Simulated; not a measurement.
Problem. These are the eigenvalues of the occupied orbitals of an atom or ion with whole-number occupations (eV). Calculated with a radial shooting solver on a logarithmic mesh with Libxc functionals: scalar-relativistic Kohn-Sham, PBE, spin-unpolarised, spherical densities, finite nucleus; Fermi nuclear charge, rms radius of each element as measured or else 0.836 A^(1/3) + 0.57 fm.

1s: -106996.7
2s: -19760.83
2p: -16605.89
3s: -4933.453
3p: -4049.356
3d: -3240.404
4s: -1231.175
4p: -941.8382
4d: -636.4902
4f: -307.9905
5s: -269.6227
5p: -182.3172
5d: -87.3035
6s: -47.6122
6p: -27.0345
7s: -9.2645

Which element is it, and in what charge state? The configuration may be excited.

Solution. Z = 89, actinium, charge +1: Ac+ in [Rn] 7s2. The list shows which subshells hold electrons but not how many an open one holds; the 1s level, -3932.1 hartree, gives Z - s = 88.7 by -(Z - s)^2/2, which with screening and relativity narrows Z to a few neighbours, and the depths of the outer levels then fix element, charge and occupations together.

Timing: the run behind this took 0.22 s on one thread (processor not recorded).
